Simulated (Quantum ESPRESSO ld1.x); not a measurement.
Q: The aim is the fermium ion Fm2+ in [Rn] 5f12. What will ld1.x (Quantum ESPRESSO 7.5) do with this input?

```
 &input
    zed=100.0,
    iswitch=1,
    rel=1,
    dft='PZ',
    config='[Rn] 5f12',
    tr2=1e-1,
    prefix='ld1',
    max_out_wfc=37,
    file_charge='ld1.rho',
 /
```

A: Inaccurate. The cycle stops early, after 7 iterations, and the energy is off by -6.741 hartree against the sound run.

Output (excerpt):

```
     Program LD1 v.7.5 starts

     --------------------------- All-electron run ----------------------------

     scalar relativistic calculation

     atomic number is100.00
     dft =PZ   lsd =0 sic =0 latt =0  beta=0.20 tr2=1.0E-01
     Exchange-correlation= PZ
                           (   1   1   0   0   0   0   0)
     mesh =2153 r(mesh) = 100.56757 a.u. xmin = -8.00 dx = 0.00800
     1 Ry =  13.60569312 eV, c = 137.03599908

     n l     nl                  e(Ry)          e(Ha)          e(eV)
     1 0     1S 1( 2.00)    -10503.0992     -5251.5496   -142901.9441
     2 0     2S 1( 2.00)     -2030.3379     -1015.1690    -27624.1547
     2 1     2P 1( 6.00)     -1628.2425      -814.1213    -22153.3683
     3 0     3S 1( 2.00)      -526.6340      -263.3170     -7165.2212
     3 1     3P 1( 6.00)      -417.2951      -208.6475     -5677.5887
     4 0     4S 1( 2.00)      -141.1560       -70.5780     -1920.5252
     4 1     4P 1( 6.00)      -105.6170       -52.8085     -1436.9931
     3 2     3D 1(10.00)      -335.3021      -167.6510     -4562.0169
     5 0     5S 1( 2.00)       -33.2829       -16.6414      -452.8366
     5 1     5P 1( 6.00)       -21.8541       -10.9270      -297.3397
     4 2     4D 1(10.00)       -74.4034       -37.2017     -1012.3103
     6 0     6S 1( 2.00)        -5.5517        -2.7758       -75.5342
     5 2     5D 1(10.00)       -11.1523        -5.5761      -151.7346
     4 3     4F 1(14.00)       -42.8191       -21.4096      -582.5839
     6 1     6P 1( 6.00)        -2.9514        -1.4757       -40.1552
     5 3     5F 1(12.00)        -1.4893        -0.7446       -20.2627

     final scf error:  8.1E-02 reached in   7 iterations

     Etot =  -69445.778557 Ry,  -34722.889278 Ha, -944857.951732 eV

     Ekin =   85293.622965 Ry,   42646.811483 Ha, 1160478.859416 eV
     Encl = -179105.846727 Ry,  -89552.923363 Ha,-2436859.187100 eV
     Eh   =   25434.744124 Ry,   12717.372062 Ha,  346057.323214 eV
     Exc  =   -1068.298919 Ry,    -534.149460 Ha,  -14534.947261 eV
```

Run on one thread of a shared host, so times are rough (Intel(R) Xeon(R) Processor @ 2.60GHz): 0.37 s of CPU time, 0.84 s wall, 7 iterations on 2153 mesh points.
